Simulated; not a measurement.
Reactions of C2H8BrNO2Si, SMILES `CN(C)[Si](O)(O)Br`.

Gas-phase electronic energies from the program, PBE0-D4/def2-TZVP geometries. CCSD(T)/CBS adds triple-zeta CCSD(T) − MP2 to the extrapolated MP2 energy (def2 sets, frozen cores). This one scheme is used for every species. For Br, Ga, Li outer-core shells are correlated without core-valence functions, which leaves a few kJ/mol of doubt a bond. Scalar relativity is left out up to krypton. One conformer a species, not always the lowest.

(1) Order these by ΔE at CCSD(T)/CBS, lowest first. (An estimate is asked.)
A. `CN(C)[Si](O)(O)Br` + SiH₄ → `O[Si](O)([SiH3])Br` + `CNC`
B. `CN(C)[Si](O)(O)Br` + HBr → `O[Si](O)(Br)Br` + `CNC`
C. `CN(C)[Si](O)(O)Br` + H₂ → `CN(C)[SiH](O)O` + HBr
D. `CN(C)[Si](O)(O)Br` + `[Li][Br]` → `O[Si](O)(Br)Br` + `[Li][N](C)C`
E. `CN(C)[Si](O)(O)Br` → `O[SiH](O)Br` + `C=NC`
F. `CN(C)[Si](O)(O)Br` + `[CH3][Ga]([NH2])[OH]` → `C[Si](O)(O)Br` + `C[N](C)[Ga]([NH2])[OH]`
G. `CN(C)[Si](O)(O)Br` + H₂ → `O[SiH](O)Br` + `CNC`
H. `CN(C)[Si](O)(O)Br` + H₂O → `CN(C)[Si](O)(O)O` + HBr

Largest T1 diagnostic: 0.013, for `[CH3][Ga]([NH2])[OH]`.

Results:

(1) B (-11.7 kJ/mol), H (+2.7 kJ/mol), F (+33.7 kJ/mol), G (+60.8 kJ/mol), A (+85.0 kJ/mol), C (+95.9 kJ/mol), E (+189.7 kJ/mol), D (+205.0 kJ/mol).

Wall times of runs on species here: PBE0-D4/def2-TZVP vibrational analysis (15 runs), 0.15 s to 3.2 min each. They ran on 2 to 4 threads of various AMD EPYC, Arm Neoverse and Intel Xeon processors (where recorded), plus one NVIDIA H100 GPU for 3 of the runs. Some shared hosts and GPUs; development build.
